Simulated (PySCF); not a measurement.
Predicted microwave data (PBE0/pcSseg-1 in PySCF (dipole) on a GFN2-xTB geometry, gas phase) for one isomer of C7H8ClO2P:

| Item | Value |
| --- | --- |
| Rotational constants | A = 1259, B = 626.0, C = 421.5 MHz |
| Dipole components | \|μa\| = 4.22 D, \|μb\| = 2.52 D, \|μc\| = 0.02 D |
| Inertial defect | -9.58 u·Å² |
| κ | -0.51 |

**Question.** Which candidate fits, each taken in the one conformer that was computed?
A. `[CH3:1][CH2:2][c:3]1[o:4][c:5]([C:6]([CH3:7])=[O:8])[c:9]([Cl:10])[p:11]1` with C1–C2–C3–O4 176°, O4–C5–C6–C7 0°
B. `[CH3:1][P@@:2](=[O:3])([OH:4])[c:5]1[cH:6][cH:7][c:8]([Cl:9])[cH:10][cH:11]1` with C1–P2–O4–H -138°, C1–P2–C5–C6 115°

**Answer.** A. It is CCc1oc(C(C)=O)c(Cl)p1, an asymmetric top. The candidates at the same level (rigid rotor, commonest isotopes):

```json
{"SMILES": "C[P@@](=O)(O)c1ccc(Cl)cc1", "A (MHz)": "2402", "B (MHz)": "385.8", "C (MHz)": "363.2", "μa (D)": "0.15", "μb (D)": "2.09", "μc (D)": "0.60", "Δ (u·Å²)": "-128.91", "point group": "C1", "rotor": "near-prolate asymmetric top"}
{"SMILES": "CCc1oc(C(C)=O)c(Cl)p1", "A (MHz)": "1259", "B (MHz)": "626.0", "C (MHz)": "421.5", "μa (D)": "4.22", "μb (D)": "2.52", "μc (D)": "0.02", "Δ (u·Å²)": "-9.58", "point group": "near Cs", "rotor": "asymmetric top"}
```

`C[P@@](=O)(O)c1ccc(Cl)cc1` has A 91 % too high. No structure here is proved a minimum.

Run times: of two timed runs behind this (PBE0/pcSseg-1 NMR shielding; inputs of 19 atoms), the shorter took 2.5 min of wall time and the longer 2.9 min, on one thread (processor not recorded).
